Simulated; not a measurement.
Ra44+, configuration [Ar] 3d10 4s2 4p5 4d9 (not the ground configuration).

Calculated with a radial shooting solver on a logarithmic mesh with Libxc functionals: Dirac Kohn-Sham, exchange-only LDA, spin-unpolarised, spherical densities, finite nucleus; open shells fill j = l - 1/2 first; Fermi nuclear charge, rms radius 5.7211 fm.

Energy parts (eV):
| part | energy |
|---|---|
| total | -646593.09 |
| kinetic | 780074.27 |
| electron-nucleus | -1563388.38 |
| Hartree | 145961.80 |
| exchange | -9240.79 |

Orbitals (lengths in bohr, moments of r in powers of bohr; <r^-3> diverges for s and p1/2):
orbital  occ.  eigenvalue (eV)  <r^-3>
1s1/2       2        -105833.9       -
2s1/2       2        -21072.34       -
2p1/2       2        -20384.33       -
2p3/2       4        -17311.98   30070
3s1/2       2        -6703.542       -
3p1/2       2        -6392.038       -
3p3/2       4        -5680.596    7469
3d3/2       4        -5178.135    1318
3d5/2       6        -5030.136    1042
4s1/2       2        -2928.941       -
4p1/2       2        -2790.608       -
4p3/2       3        -2569.686    2388
4d3/2       4        -2350.383   414.6
4d5/2       5        -2305.190   323.0
4f5/2       0        -2043.308   86.31
4f7/2       0        -2029.818   81.88
5s1/2       0        -1623.215       -
5p1/2       0        -1557.697       -
5p3/2       0        -1466.599    1007
5d3/2       0        -1363.292   176.2
5d5/2       0        -1344.173   137.4

The highest occupied level is 4d5/2 at -2305.2 eV. The electron density at the nucleus is 4.414e+06 e/bohr^3.

Timing: the run behind this took 0.12 s of wall time on one thread (processor not recorded).
